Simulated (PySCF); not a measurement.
Ga(F)2(OMe) (CH3F2GaO), SMILES [Ga]([O]C)([F])[F].

The structure is a stationary point at ωB97X-D3(BJ)/def2-SVP. One conformer was computed; it need not be the lowest.

Two levels are set side by side: PBE/def2-TZVP (PySCF) and CAM-B3LYP/def2-TZVP (PySCF). Same geometry, gas phase. Differences are taken from unrounded values.

| quantity | CAM-B3LYP |
|---|---|
| orbital gap (eV) | 9.42 |
| highest occupied level (eV) | -10.22 |
| lowest empty level (eV) | -0.80 |
| dipole moment (D) | 2.23 |
| mean polarisability (bohr³) | 38.1 |

### Question
What does PBE give, and how far is it from CAM-B3LYP? (The exact figures need the calculation; the answer reports its results.)

### Answer

| quantity | PBE | PBE minus CAM-B3LYP |
|---|---|---|
| orbital gap (eV) | 4.43 | -4.98 |
| highest occupied level (eV) | -7.16 | 3.06 |
| lowest empty level (eV) | -2.73 | -1.92 |
| dipole moment (D) | 2.15 | -0.08 |
| mean polarisability (bohr³) | 41.6 | 3.5 |

Without exact exchange PBE keeps part of each electron's self-repulsion, which lifts occupied levels and narrows the gap. PBE's more diffuse valence density responds more strongly to a field. Differences between two approximate levels are no errors against the true value.

Rough cost on one machine, each run with all the roots and properties that it gave: CAM-B3LYP against PBE within a factor of 2.
